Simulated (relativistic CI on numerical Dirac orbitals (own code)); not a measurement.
# Sensitivity of the levels of Db LVII to α and to the nuclear radius

These numbers are calculated, not measured: Dirac-Coulomb-Breit CI, orbitals from a KLI potential per configuration, derivatives by finite differences, unscaled Slater integrals, QED left out (own radial code, finite nucleus).

Configuration list (outside the closed core [Ar] 3d10 4p6): 4s2.4d10.4f3, 4s2.4d10.4f2.5s, 4s2.4d10.4f2.5p, 4s2.4d10.4f.5s2, 4s.4d10.4f4, 4s2.4d10.4f.5s.5p, 4s2.4d10.4f2.5d, 4s2.4d9.4f2.5s2. Levels of other configurations are missing.

With x = (α/α₀)² − 1 an excitation energy changes as ω = ω₀ + qx; K = 2q/ω₀ is the relative enhancement. Terms are leading LS components, so labels can repeat. The field-shift factor is F = δν/δ⟨r²⟩ for the transition from the lowest level.

Lowest level 4s2.4d10.4f3 4I°_9/2.

```
                Level  ω₀ (cm⁻¹)  q (cm⁻¹)  F (GHz/fm²)
 4s2.4d10.4f3 2D°_3/2      80009      3912         4.07
 4s2.4d10.4f3 4G°_5/2     130129      9052         7.48
4s2.4d10.4f3 4I°_11/2     231622    234100         53.7
 4s2.4d10.4f3 2G°_9/2     271829    230600         54.8
4s2.4d10.4f3 2K°_13/2     298649    237300         57.7
 4s2.4d10.4f3 4F°_5/2     303561    236800         57.2
 4s2.4d10.4f3 4S°_3/2     305969    238000         57.4
 4s2.4d10.4f3 2G°_7/2     306273    234800         57.1
4s2.4d10.4f3 2L°_15/2     334339    233200         58.8
 4s2.4d10.4f3 4G°_7/2     343703    243000         60.2
 4s2.4d10.4f3 4D°_1/2     366178    236300         60.1
 4s2.4d10.4f3 4D°_5/2     366344    234400         59.6
4s2.4d10.4f3 2I°_11/2     367277    233500           60
 4s2.4d10.4f3 4D°_3/2     367359    234700         59.8
 4s2.4d10.4f3 2H°_9/2     398540    249400         64.3
4s2.4d10.4f3 4I°_13/2     494017    459700          107
 4s2.4d10.4f3 4D°_7/2     515557    284800         75.9
 4s2.4d10.4f3 2H°_9/2     535956    466200          110
4s2.4d10.4f3 4I°_15/2     544333    466800          111
4s2.4d10.4f3 2H°_11/2     547189    464500          111
 4s2.4d10.4f3 4F°_7/2     551596    459100          110
 4s2.4d10.4f3 4S°_3/2     561419    469900          112
 4s2.4d10.4f3 2D°_5/2     584829    471100          113
```

At this charge energies of transitions that change n are usually good to better than 1 %, and those within a shell (Δn = 0) to a few per cent.

(1) Which transition from the lowest level has the largest |K|?

## Answers

(1) 4s2.4d10.4f3 4I°_11/2 at 231622 cm⁻¹, K = 2.02.
